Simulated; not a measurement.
A structure relaxed at PBE0-D4/def2-TZVP, charge 0, multiplicity 1:

Cartesian coordinates in Å:
```
B 0.9448 1.9696 -1.3751
Si 0.0818 0.2064 -0.9703
F -1.4030 0.0993 -1.5912
C -0.0378 -0.1287 0.8681
C -0.7055 -1.4619 1.1991
H 2.0562 2.1745 -0.9777
H 0.4181 2.8423 -1.9990
H 0.8794 -0.8785 -1.6195
H 0.9815 -0.0939 1.2708
H -0.5785 0.6971 1.3435
H -0.7645 -1.6207 2.2788
H -1.7218 -1.5052 0.8017
H -0.1507 -2.3004 0.7707
```

Problem. Give its formula and SMILES.

Solution. C2H8BFSi, `B[SiH](F)CC`.

Problem. Point group (tolerance 0.08 Å, 0.16 Å for H)?

Solution. C1.

Problem. Summarise the bond lengths by kind.

Solution. 1 × B–Si 2.004 Å; 2 × B–H 1.195 to 1.198 Å; 1 × F–Si 1.613 Å; 1 × C–Si 1.873 Å; 1 × H–Si 1.495 Å; 1 × C–C 1.527 Å; 5 × C–H 1.092 to 1.096 Å.

Results of the Gaussian-basis code of the program.

Wall time of a run on this molecule (13 atoms): PBE0-D4/def2-TZVP relaxation, 27 s. It ran on 4 threads of Arm Neoverse V2. The host was shared with other jobs. The program was a development build.
